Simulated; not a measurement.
Values are calculated unless marked as measured or tabulated.
Spin polarisation of the 5f9 shell in Cf3+. Start: [Rn] 5f(up 4.5, down 4.5); electrons of 5f are moved from spin down to spin up, other shells keep equal spins. Code: a radial shooting solver on a logarithmic mesh with Libxc functionals. Model: scalar-relativistic Kohn-Sham, PBE, spin-polarised, spherical densities, finite nucleus; Fermi nuclear charge, rms radius of each element as measured or else 0.836 A^(1/3) + 0.57 fm.

[
 {"moment (Bohr magnetons)": "0", "E - E(0) (eV)": "0.000", "e(5f up) (eV)": "-32.871", "e(5f down) (eV)": "-32.871", "6p down minus up (eV)": "0.000", "6s down minus up (eV)": "0.000", "5d down minus up (eV)": "0.000"},
 {"moment (Bohr magnetons)": "1", "E - E(0) (eV)": "-0.150", "e(5f up) (eV)": "-33.162", "e(5f down) (eV)": "-32.563", "6p down minus up (eV)": "0.387", "6s down minus up (eV)": "0.543", "5d down minus up (eV)": "0.617"},
 {"moment (Bohr magnetons)": "2", "E - E(0) (eV)": "-0.599", "e(5f up) (eV)": "-33.434", "e(5f down) (eV)": "-32.235", "6p down minus up (eV)": "0.776", "6s down minus up (eV)": "1.087", "5d down minus up (eV)": "1.235"},
 {"moment (Bohr magnetons)": "3", "E - E(0) (eV)": "-1.349", "e(5f up) (eV)": "-33.688", "e(5f down) (eV)": "-31.888", "6p down minus up (eV)": "1.165", "6s down minus up (eV)": "1.633", "5d down minus up (eV)": "1.853"},
 {"moment (Bohr magnetons)": "4", "E - E(0) (eV)": "-2.399", "e(5f up) (eV)": "-33.923", "e(5f down) (eV)": "-31.522", "6p down minus up (eV)": "1.557", "6s down minus up (eV)": "2.182", "5d down minus up (eV)": "2.472"},
 {"moment (Bohr magnetons)": "5", "E - E(0) (eV)": "-3.751", "e(5f up) (eV)": "-34.141", "e(5f down) (eV)": "-31.134", "6p down minus up (eV)": "1.952", "6s down minus up (eV)": "2.735", "5d down minus up (eV)": "3.092"}
]

At moment 5 the spin-polarisation energy is -3.751 eV and the 5f exchange splitting 3.006 eV, that is 0.601 eV per Bohr magneton; E = -I m^2/4 would give I = 0.600 eV.

Timing: 6 timed runs behind this took 0.43 to 0.44 s of wall time each (median 0.44 s), on one thread (processor not recorded).
